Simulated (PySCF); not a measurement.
C4H3ClF2. Atoms are numbered in the order given.

```xyz
10

C      2.5326    -0.4293    -0.2967
C      1.3544    -0.5805    -0.0772
C     -0.0873    -0.7414     0.1544
F     -0.3575    -0.6425     1.4830
F     -0.4773    -1.9941    -0.2368
C     -0.9663     0.2395    -0.6192
Cl    -0.6027     1.9399    -0.2144
H      3.5825    -0.2975    -0.4841
H     -0.8127     0.0903    -1.6952
H     -2.0115     0.0273    -0.3578
```
Charge 0, spin multiplicity 1.

The structure is a stationary point at B3LYP-D3(BJ)/def2-SVP. The structure was generated by enumeration, and PubChem lists no compound with its InChIKey, so it may never have been made. Other conformers were not sampled.

Level of theory: PBE/def2-TZVP (PySCF).

Atomic charges (e):

| atom | meta-Löwdin | IAO | Löwdin | Mulliken |
|---|---|---|---|---|
| C1 | -0.14 | -0.17 | -0.04 | -0.07 |
| C2 | -0.07 | -0.06 | -0.07 | -0.10 |
| C3 | 0.53 | 0.55 | -0.58 | 0.25 |
| F4 | -0.26 | -0.27 | (withheld) | -0.14 |
| F5 | -0.27 | -0.28 | (withheld) | -0.14 |
| C6 | -0.20 | -0.28 | (withheld) | -0.17 |
| Cl7 | -0.08 | -0.07 | 0.31 | -0.11 |
| H8 | 0.18 | 0.21 | (withheld) | 0.18 |
| H9 | 0.15 | 0.18 | (withheld) | 0.15 |
| H10 | 0.15 | 0.19 | (withheld) | 0.15 |

Q: Complete the blanks. (Estimate from the structure and the level; the computed values follow.)

A: 
- F4, Löwdin: 0.21
- F5, Löwdin: 0.20
- C6, Löwdin: -0.45
- H8, Löwdin: 0.14
- H9, Löwdin: 0.14
- H10, Löwdin: 0.14

Computed Mayer and Wiberg (Löwdin basis) orders of the bonds:
| bond | Mayer | Wiberg |
|---|---|---|
| C1–C2 | 2.69 | 2.94 |
| C2–C3 | 1.13 | 1.18 |
| C3–F4 | 1.19 | 1.70 |
| C3–F5 | 1.16 | 1.67 |
| C3–C6 | 0.99 | 1.17 |
| C6–Cl7 | 1.10 | 1.64 |
| C1–H8 | 0.99 | 0.91 |
| C6–H9 | 0.94 | 0.87 |
| C6–H10 | 0.94 | 0.87 |
